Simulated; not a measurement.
Someone meant to run CCSD/STO-3G on C₅H₅, charge +1, singlet, at a GFN2-xTB geometry (a state made from the parent by changing its charge).

The program was given this input:
Input:
```yaml
crystal:
  periodic: [false, false, false]
  atoms:
    - {symbol: C, position_ang: [0.50074537, 0.81819175, -0.32988210]}
    - {symbol: C, position_ang: [-0.70586189, 1.17009358, -0.08873302]}
    - {symbol: C, position_ang: [-1.00965129, -0.27913191, 0.33848979]}
    - {symbol: C, position_ang: [0.26297918, -1.10749204, 0.19311027]}
    - {symbol: C, position_ang: [1.27133515, -0.33588026, -0.26240290]}
    - {symbol: H, position_ang: [-1.35970528, 2.01262902, -0.11341136]}
    - {symbol: H, position_ang: [-1.34874892, -0.27046700, 1.37881688]}
    - {symbol: H, position_ang: [-1.80242205, -0.67186881, -0.30541626]}
    - {symbol: H, position_ang: [0.27193222, -1.42187857, 0.26562610]}
    - {symbol: H, position_ang: [2.30077447, -0.50953277, -0.49831117]}
basis:
  gaussian:
    orbitals: STO-3G
total_charge: 1
magnetization: {spin_polarized: false}
correlation: {method: ccsd}
```

Output, abridged:

```
Functional definition: HF
418 factors; integrals over basis functions are off by at most 4.6e-5 eV
mean field evaluation 1: about -5069.1233 eV, gradient 2.7e1 eV
mean field evaluation 2: about -5069.3078 eV, gradient 2.7e1 eV
mean field evaluation 4: about -5071.9757 eV, gradient 2.9e0 eV
mean field evaluation 8: about -5072.0332 eV, gradient 4.0e-2 eV
mean field evaluation 16: about -5071.8129 eV, gradient 2.9e0 eV
mean field -5072.03125199 eV, -186.3937105646 hartree, gradient 1.3e-6 eV, S^2 0.000000; 0 other end points of the search recorded, 0 dependent functions left out; unrestricted orbitals would lower it
5 core orbitals not correlated
reference -5072.03125199 eV, -186.3937105646 hartree; 12, 12 occupied and 13, 13 virtual orbitals, 418 factors
second order -7.57915263 eV of doubles, -0.00000000 eV of singles
cycle   1  -8.47540305 eV  change   -9.0e-1 eV  update   1.0e-1
cycle   2  -8.99311899 eV  change   -5.2e-1 eV  update   4.4e-2
cycle   3  -9.15257337 eV  change   -1.6e-1 eV  update   2.1e-2
cycle   4  -9.16726075 eV  change   -1.5e-2 eV  update   6.9e-3
cycle   5  -9.16587613 eV  change    1.4e-3 eV  update   2.2e-3
cycle   6  -9.16502388 eV  change    8.5e-4 eV  update   9.4e-4
cycle   7  -9.16520719 eV  change   -1.8e-4 eV  update   3.7e-4
cycle   8  -9.16538422 eV  change   -1.8e-4 eV  update   1.2e-4
cycle   9  -9.16534366 eV  change    4.1e-5 eV  update   3.9e-5
cycle  10  -9.16533436 eV  change    9.3e-6 eV  update   1.2e-5
Total energy: -5081.19658636 eV, -186.7305303899 hartree
```

Problem. Why isn't this the intended calculation, and what should change?

Solution. Two atoms were placed far too close. The run ends without an error, but with the wrong result: -186.73053 Eh against -189.88914 Eh for the correct input (3.16 Eh). Mend: move them back to a bonding distance.
```diff
-    - {symbol: H, position_ang: [0.27193222, -1.42187857, 0.26562610]}
+    - {symbol: H, position_ang: [0.29282264, -2.15544713, 0.43482971]}
```
